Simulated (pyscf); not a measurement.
Elementary routes open to O=Mo(=O)(F)–F + HO–SiH₃ in the gas phase (singlet surface):
A. O=Mo(OH)(F)(F)–O–SiH₃ (H–O broken; H–O, Mo–O formed)
B. O=Mo(OH)(F)(F)–O–SiH₃ (O–Si broken; O–Si, Mo–O formed)

PySCF, gas phase, ωB97X-D3(BJ)/def2-SVP geometries.

Question: Rank the routes by free-energy barrier at 900 K, lowest first, for ωB97M-D3(BJ)/def2-TZVP energies (ideal gas, 1 atm, RRHO with modes under 100 cm⁻¹ raised to 100, one conformer, R ln 2 for chiral ones without a mode under 150 cm⁻¹).

Answer: B (45.8 kcal/mol), A (49.3 kcal/mol)

Route B is the fastest of these, ahead of the next by 3.5 kcal/mol. Both routes lead to the same product (ΔG = +25.6 kcal/mol), so they differ only in the barrier. At 298 K B is still the fastest. A: On the reactant side the descent ends in an adduct with a Mo–O contact, 14.8 kcal/mol under the separated species and 25.6 kcal/mol under the saddle at ωB97X-D3(BJ)/def2-TZVP. B: On the reactant side the descent ends in an adduct with a Mo–O contact, 15.1 kcal/mol under the separated species and 15.6 kcal/mol under the saddle at ωB97X-D3(BJ)/def2-TZVP. Only these routes are compared; each barrier is that of the saddle found, and lower ones may exist. Elements past Kr carry the def2 core potentials, without spin-orbit coupling.
